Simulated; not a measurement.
All-electron atom: Cf67+ in [Ar] 3d10 4s2 4p1. Calculated with a radial shooting solver on a logarithmic mesh with Libxc functionals: scalar-relativistic Kohn-Sham, LB94 model potential, spin-polarised, spherical densities, finite nucleus; open shells are filled with parallel spins first (spin-orbit coupling, left out, can overturn this in heavy ions); Fermi nuclear charge, rms radius 5.84 fm (estimated from 0.836 A^(1/3) + 0.57 fm).

Normalised radial functions P(r) = r R(r), r in bohr:

```
   r/bohr * 3p up, o 3p down, + 4p up (the largest magnitude, 2.98, reaches the edge; | marks zero, & curves that meet)
 0.001875                             +&
 0.002365                             |&
 0.003006                             |&
 0.003791                             |+&
 0.004819                             | +&
 0.006078                             | + &
 0.007726                             |  + &
 0.009744                             |   +  &
  0.01239                             |     +   &
  0.01562                             |      +    &
  0.01986                             |        +     &
  0.02504                             |         +     &
  0.03184                             |        +      &
  0.04015                             |      +     &
  0.05063                             | +   &
  0.06437                        +&   |
  0.08118              &   +          |
   0.1032     &          +            |
   0.1301  &                 +        |
   0.1654      &                      | +
   0.2086               &             |             +
   0.2652                       &     |                    +
   0.3345                           & |                +
   0.4252                             &        +
   0.5363                             &  +
   0.6817                             &
   0.8597                             &
```

3p up: eigenvalue -9493.4 eV, 1 radial node at r = 0.0592 bohr, <r> = 0.137 bohr, 90 % of the charge inside 0.204 bohr. 3p down: eigenvalue -9493.1 eV, 1 radial node at r = 0.0592 bohr, <r> = 0.137 bohr, 90 % of the charge inside 0.204 bohr. 4p up: eigenvalue -4877.6 eV, 2 radial nodes at r = 0.0549, 0.159 bohr, <r> = 0.273 bohr, 90 % of the charge inside 0.389 bohr.

The calculation behind this took 0.23 s of wall time on one thread (processor not recorded).
